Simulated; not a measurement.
Program: an electronic-structure code. Geometries: PBE0-D4/def2-TZVP. ΔE: electronic, gas phase. CBS: MP2 limit from def2 TZ/QZ plus the TZ coupled-cluster correction, frozen cores. This one scheme is used for every species. DFT in def2-TZVPP. For Ge outer-core shells are correlated without core-valence functions, which leaves a few kJ/mol of doubt a bond. Scalar relativity is left out up to krypton. Each species was taken in one conformer, which may not be the lowest.

Reaction (ligand exchange at a Ge–C bond): `F[C](F)(F)[GeH3]` + `CCN` → `CC[NH][GeH3]` + `FC(F)F`

`F[C](F)(F)[GeH3]`:

Cartesian coordinates in Å:
```
F -1.478 -1.142 0.525
C -0.546 -0.740 -0.355
F -1.194 -0.390 -1.478
F 0.201 -1.815 -0.653
Ge 0.566 0.767 0.368
H 1.248 0.256 1.639
H 1.587 1.134 -0.711
H -0.384 1.929 0.666
```

`CCN`:

Z-matrix (Å, degrees):
```
C
C 1 1.521
H 1 1.094 2 110.9
H 1 1.094 2 111.5 3 120.1
H 1 1.094 2 110.9 3 -119.7
N 2 1.454 1 115.8 3 59.8
H 2 1.095 1 109.6 3 -178.0
H 2 1.095 1 109.6 3 -62.3
H 6 1.013 2 110.3 1 -58.7
H 6 1.013 2 110.3 1 58.7
```

`CC[NH][GeH3]`:

Z-matrix (Å, degrees):
```
C
C 1 1.516
H 1 1.094 2 110.8
H 1 1.093 2 111.0 3 -119.6
H 1 1.092 2 110.5 3 119.6
N 2 1.453 1 111.2 3 -62.0
H 2 1.096 1 109.2 3 179.0
H 2 1.102 1 109.2 3 63.4
Ge 6 1.839 2 118.3 1 -170.1
H 6 1.012 2 111.2 1 56.9
H 9 1.537 6 107.0 2 63.5
H 9 1.549 6 113.3 2 -56.0
H 9 1.536 6 107.2 2 -176.9
```

`FC(F)F`:

Cartesian coordinates in Å:
```
F 1.043 -0.338 0.720
C 0.005 0.058 -0.014
F -0.037 -0.681 -1.121
F -1.110 -0.156 0.681
H 0.099 1.117 -0.266
```

```
     level  ΔE (kJ/mol)
r2SCAN0-D4        -38.7
    r2SCAN        -32.2
```

Q: What does CCSD(T)/CBS give? (An estimate is asked.)

A: The calculation gave: -40.8 kJ/mol. The listed levels differ from it by 2.1, 8.6 kJ/mol.

Largest T1 diagnostic among the species: 0.012.

Leaving LDA and LC-ωPBE aside and taking each functional with its dispersion term where it has one, the values, not all of them listed here, spread over 16.0 kJ/mol, from PBE-QIDH to PBE-D4. At CCSD(T), def2-SVP lies −6.4 kJ/mol from the extrapolated value and def2-TZVPP −3.3 kJ/mol.

CCSD(T)/CBS has its own doubt, a few kJ/mol and more with outer-core shells, so smaller differences from it don't rank the levels.

Wall times of runs on species here (5 to 13 atoms): PBE-D4/def2-TZVPP single point (4 runs), 0.65 to 5.5 s each on 2 to 4 threads; LC-wPBE/def2-TZVPP single point (3 runs), 0.7 to 4 s each on 2 to 4 threads; PBE0-D4/def2-TZVP relaxation (4 runs), 3.8 to 21 s each on 2 to 4 threads, plus one NVIDIA H100 GPU for one of the runs; PBE0-D4/def2-TZVP vibrational analysis (4 runs), 11 to 96 s each on 2 to 4 threads, plus one NVIDIA H100 GPU for one of the runs. They ran on AMD EPYC 7R13 or Arm Neoverse V2 (where recorded). Some hosts and some GPUs were shared with other jobs. The program was a development build.
